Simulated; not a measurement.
Reactions of `C=C[SiH]([SiH3])[SiH3]`.

Isolated molecules relaxed with PBE0-D4/def2-TZVP; ΔE leaves out vibrations. CBS: MP2 limit from def2 TZ/QZ plus the TZ coupled-cluster correction, frozen cores. This one scheme is used for every species. Elements past krypton have def2 core potentials. For Sn outer-core shells are correlated without core-valence functions, which leaves a few kJ/mol of doubt a bond. One conformer a species, not always the lowest.

**Question.** Order these by ΔE at CCSD(T)/CBS, lowest first. (Estimate.)
A. `C=C[SiH]([SiH3])[SiH3]` + `[CH3][SnH3]` → `C=C[CH2][SnH3]` + trisilane
B. `C=C[SiH]([SiH3])[SiH3]` + `OC(F)F` → trisilane + `C=CC(O)(F)F`
C. `C=C[SiH]([SiH3])[SiH3]` + `C#CS` → `C#CS[SiH3]` + `C=C[SiH2][SiH3]`
D. `C=C[SiH]([SiH3])[SiH3]` + `NCF` → `C=C[Si](N)([SiH3])[SiH3]` + fluoromethane

**Answer.** D (-0.74 eV), C (-0.54 eV), B (+0.18 eV), A (+0.30 eV).

Largest T1 diagnostic: 0.013, for `[SiH3][SiH2][SiH3]`.

Wall times of runs on species here: PBE0-D4/def2-TZVP vibrational analysis (9 runs), 7.5 s to 13 min each. They ran on 2 to 4 threads of various Arm Neoverse and Intel Xeon processors (where recorded). Some shared hosts; development build.
